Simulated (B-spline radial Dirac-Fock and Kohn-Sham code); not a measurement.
## U²⁺: N4-O23O23 lines in intermediate coupling

System: the U²⁺ ion in the configuration [Rn] 5f4.

Method: relaxed Dirac-Fock hole states (ΔSCF) with Breit and QED corrections and a finite nucleus. Computed with a radial finite-basis atomic code. The two-hole levels come from diagonalising the Coulomb interaction among the jj configurations; intensities are independent-particle Coulomb rates. Kinetic energies are from the vacuum level. No correlation. Open outer shells are spectators and are not coupled to the holes.

```tsv
kinetic energy (eV)	J	leading jj holes (weight)	leading LS term (weight)
226.3	0	O2O2 (1.00)	³P0 (0.62)
281.8	2	O2O3 (1.00)	¹D2 (0.70)
284.6	1	O2O3 (1.00)	³P1 (1.00)
332.5	0	O3O3 (1.00)	¹S0 (0.62)
337.8	2	O3O3 (1.00)	³P2 (0.70)
```

The intensity is shared as follows: 281.8 eV 65.8 %, 337.8 eV 19.9 %, 226.3 eV 12.7 %, 284.6 eV 1.0 %, 332.5 eV 0.7 %.

The strongest line, by its leading LS label ¹D2, lies at 281.8 eV. The mean weight of the leading component is 1.00 in jj and 0.73 in LS coupling, so jj labels describe these levels better.
